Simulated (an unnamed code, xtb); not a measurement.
One start relaxed at several levels (xtb for GFN2-xTB, else the unnamed code in def2-TZVP; the unnamed code runs restricted): Si(OH)4 (intended: SMILES O[Si](O)(O)O), torsions set: O1-Si2-O3-H7 = 60 deg, O1-Si2-O4-H8 = 120 deg.

```xyz
9

O     -1.4363     0.1959    -0.6889
Si    -0.0094    -0.0007     0.0617
O     -0.3169    -0.0015     1.6575
O      0.6367    -1.3743    -0.5195
O      1.0847     1.1714    -0.1973
H     -2.0637     0.8108    -0.3193
H     -0.9005    -0.6682     2.0069
H      1.4797    -1.3302    -0.9609
H      1.5254     1.1967    -1.0403
```
Charge 0, spin multiplicity 1.

Bonds are judged by distance (1.2 times the sum of covalent radii, 1.32 for bridging hydrogen, 1.5 where pieces are held stiffly; atoms across a flat four-ring of two O, N, S or halogen bridges, and doubly bridged s-block atoms, are not joined).

```csv
level,first stationary point,lowering from it (kcal/mol),final structure,point group,O–Si bonds (Å),O–H bonds (Å),lowest mode (cm⁻¹),"rough cost (core-s, shared machine)"
GFN2-xTB,minimum,0.0,same bonds,S4,1.625,0.952,203,-
PBE,minimum,0.0,same bonds,S4,1.651,0.969,66,200
B3LYP (VWN5),minimum,0.0,same bonds,S4,1.637,0.960,67,400
```

PBE: Another start of this set ends 1.83 kcal/mol lower at this level (same bonds; that end against this one: another conformation or arrangement; S4).
B3LYP (VWN5): Another start of this set ends 2.08 kcal/mol lower at this level (same bonds; that end against this one: another conformation or arrangement; S4).
